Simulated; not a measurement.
Spin states of [ClGe]+, started from a rough xTB geometry. Each multiplicity (1, 3) was relaxed separately, from its own PBE0/def2-TZVP geometry; that of the singlet:

```xyz
2

Cl     0.0543    -0.0256    -1.0284
Ge    -0.0543     0.0256     1.0284
```

Charge 1. Energies are electronic, without zero-point terms. Only these multiplicities were tried. The multiplicity alone is fixed; the spatial state is the one that the search reached.

Task: What spin state does frozen-core CCSD(T)/def2-TZVP (unrestricted) prefer here?

Result: Singlet < triplet. The singlet lies lowest; the triplet follows 91.6 kcal/mol above it.

```
state    ΔE (kcal/mol)  <S²> of the reference  point group     bonding  Hessian
-------  -------------  ---------------------  -----------  ----------  -------
singlet            0.0                   0.00          C∞v  same bonds  minimum
triplet           91.6                   2.03          C∞v  same bonds  minimum
```

- singlet: Bond lengths (Å): Cl1–Ge2 2.063.
- triplet: Bonds (Å): Cl1–Ge2 2.126.
